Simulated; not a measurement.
Question: These are the eigenvalues of the occupied orbitals of an atom or ion with whole-number occupations (eV). Calculated with a radial shooting solver on a logarithmic mesh with Libxc functionals: non-relativistic Kohn-Sham, TPSS, spin-polarised, spherical densities, point nucleus; meta-GGA in the generalised Kohn-Sham scheme.

| orbital | eigenvalue |
|---|---|
| 1s down | -114691.2 |
| 1s up | -114691.2 |
| 2s up | -23978.62 |
| 2s down | -23965.76 |
| 2p up | -23407.56 |
| 2p down | -23398.33 |
| 3s up | -9290.441 |
| 3s down | -9279.017 |
| 3p up | -9031.369 |
| 3p down | -9018.366 |
| 3d up | -8575.089 |
| 3d down | -8557.374 |

Which element is it, and in what charge state? The configuration may be excited. Open shells, if any, are filled with parallel spins first.

Answer: Z = 96, curium, charge +70: Cm70+ in [Ar] 3d8. The list shows which subshells hold electrons but not how many an open one holds; the 1s level, -4214.8 hartree, gives Z - s = 91.8 by -(Z - s)^2/2, which with screening narrows Z to a few neighbours, and the depths of the outer levels then fix element, charge and occupations together.

The calculation behind this took 0.08 s on one thread (processor not recorded).
